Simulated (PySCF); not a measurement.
# Spinor energies of Cm⁹²⁺ (curium, charge +92)

Start: [He] 2s2. Calculated with PySCF 2.14 in an uncontracted even-tempered set (16 s from 98 bohr⁻², ratio 2.4; 13 p from 130 bohr⁻², ratio 2.4; 5 d from 400 bohr⁻², ratio 2.6; 4 f from 600 bohr⁻², ratio 2.6): generalised Hartree-Fock with the X2C-1e Hamiltonian and a Gaussian nucleus; one run each with spin-orbit coupling (SO) switched off, then screened by Boettger's factors.

```tsv
spinor shell	electrons	ε, spin-free (eV)	ε, screened SO (eV)	weight of nominal j (screened SO)	rms radius, screened SO (bohr)
1s1/2	2	-142418.6	-142418.6	1.000	0.0142
2s1/2	2	-36069.4	-36069.4	1.000	0.0559
```

```csv
quantity,spin-free,screened SO
E (hartree),-13320.22977,-13320.22977
M_J,0,0
⟨J²⟩,0.000,0.000
⟨L²⟩,0.000,0.000
⟨S²⟩,0.000,0.000
```

Breit and QED terms are absent; they matter most for the inner s and p1/2 levels.

Densities and radii are taken from the X2C orbitals without a picture-change correction, which distorts them close to the nucleus.

Without spin-orbit coupling the j labels of p, d and f shells carry no meaning; the spin-free column gives the mean over the occupied spinors of each nl shell.
